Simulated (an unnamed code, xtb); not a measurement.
Relative energy of two isomers of C3HF2NO

Structure a: `Fc1conc1F`, a singlet. Structure b: `Fc1ncoc1F`, a singlet. Both are isolated molecules in the gas phase, relaxed with PBE-D3(BJ)/def2-SVP.

a (Å):

```
atom    x (Å)    y (Å)    z (Å)
   C   0.8033  -1.6380   0.8433
   C   2.1547  -1.3970   0.8243
   C   0.4499  -1.6669  -0.5420
   F  -0.0087  -1.8081   1.8786
   F  -0.7562  -1.8694  -1.0380
   N   1.4869  -1.4628  -1.3272
   O   2.5590  -1.2933  -0.4637
   H   2.9176  -1.2803   1.6013
```

b (Å):

| atom | x (Å) | y (Å) | z (Å) |
| --- | --- | --- | --- |
| C | 0.3545 | -2.0822 | 0.0718 |
| C | 1.5816 | -0.7412 | 1.1522 |
| C | 1.5393 | -1.9667 | -0.6142 |
| F | -0.7050 | -2.8151 | -0.2382 |
| F | 2.0212 | -2.4844 | -1.7210 |
| N | 0.4017 | -1.2966 | 1.1897 |
| O | 2.3380 | -1.1064 | 0.0708 |
| H | 2.0375 | -0.0366 | 1.8564 |

**Question.** Which of the two would you expect CCSD(T)/def2-SVP + ΔMP2/def2-TZVPP electronic energies to favour?

**Answer.** Structure b; the calculation gives E(b) − E(a) = −1.132 eV.

The same difference at several levels:

| level | geometry | E(b) − E(a) (eV) | departure from the last row (eV) | job, with rough time for the two |
| --- | --- | --- | --- | --- |
| GFN2-xTB | GFN2-xTB | −1.152 | −0.020 | optimisation |
| HF/STO-3G | GFN2-xTB | −0.694 | +0.438 | single point, 0.55 s |
| r2SCAN-D4/def2-SVP | GFN2-xTB | −1.214 | −0.082 | single point, 2.9 s |
| PBE-D3(BJ)/def2-SVP | PBE-D3(BJ)/def2-SVP | −1.132 | 0.000 | optimisation, 21 s |
| HF/def2-SVP | PBE-D3(BJ)/def2-SVP | −1.426 | −0.294 | part of the CCSD(T) run |
| MP2/def2-SVP | PBE-D3(BJ)/def2-SVP | −1.273 | −0.141 | part of the CCSD(T) run |
| CCSD(T)/def2-SVP | PBE-D3(BJ)/def2-SVP | −1.228 | −0.096 | single point |
| CCSD(T)/def2-SVP + ΔMP2/def2-TZVPP | PBE-D3(BJ)/def2-SVP | −1.132 |  | single point, 40 s |

As drawn, b has 1 C∷N, 1 C∷O in place of 1 C∷C, 1 N∷O (∷ is an aromatic bond).

None of the levels shown reverses the order. The largest departure from CCSD(T)/def2-SVP + ΔMP2/def2-TZVPP is that of HF/STO-3G, 0.438 eV. The last row adds to CCSD(T) the change of the MP2 difference between the two basis sets, here +0.096 eV.

With harmonic frequencies from PBE-D3(BJ)/def2-SVP (ideal gas, rigid rotor, one conformer each, 298.15 K, 1 atm): the zero-point term adds +0.015 eV; ΔH is −1.117 and ΔG −1.116 eV.

The correlated steps freeze 7 core orbitals. Codes used: unnamed code, xtb 6.7.1; the last row on 2 threads of Intel(R) Xeon(R) Processor @ 2.70GHz on a shared host.
